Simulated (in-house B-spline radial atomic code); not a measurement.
**Solving the quasi-particle equation for 5f up of Bk4+**

Configuration [Rn] 5f7, highest spin, start PBE; correlation leaves out the 2 deepest shells. Computed with an all-electron radial atomic-structure program (B-spline basis): all electrons, scalar-relativistic (spin-free one-electron X2C), finite nucleus, each spin shell either full or empty, empty states to l = 9 with an (l + 1/2)⁻⁴ tail; G0W0 by contour deformation at full frequency.

At the mean-field level ε = -49.125 eV the matrix elements are Σx = -52.366 eV, v_xc = -43.274 eV and Σc(ε) = 0.234 eV, and the slope of the correlation self-energy is dΣc/dω = -0.0692. The quasi-particle energy solves E = ε + Σx − v_xc + Σc(E).

Q: What does the linearised equation give?

A: Z = 1/(1 − dΣc/dω) = 1/1.0692 = 0.9353. The first-order shift is Σx − v_xc + Σc(ε) = -52.366 − (-43.274) + (0.234) = -8.858 eV, so E ≈ ε + Z × shift = -49.125 + 0.9353 × (-8.858) = -57.410 eV.

Q: How does that compare with the full solution and with static screening?

A: Solving the equation at full frequency dependence gives E = -57.333 eV, where Σc = 0.883 eV and the weight is 0.916; the linearised value is off by 76 meV. Leaving Z out would give -57.983 eV. Static COHSEX puts -3.903 eV in place of Σc and gives -62.120 eV, 4.79 eV deeper.

The run behind this took 18 s (wall time) on one thread of Arm Neoverse N1. The host was shared, so the time is rough.
